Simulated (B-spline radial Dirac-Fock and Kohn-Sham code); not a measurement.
Calculated with a radial finite-basis atomic code, using Dirac-Fock ΔSCF + Breit + QED. Free atoms and ions in their tabulated ground configurations, energies from the vacuum level.

Q: Order these levels by binding energy, lowest first.
A. Yb²⁺ 4p1/2
B. Tb⁵⁺ 4s
C. Pa⁷⁺ 4d5/2
D. Cf⁷⁺ 4f5/2
E. Os⁴⁺ 4s
F. Gd³⁺ 4s

A: A (416.3 eV), F (427.4 eV), B (484.8 eV), D (660.0 eV), E (723.4 eV), C (808.9 eV).
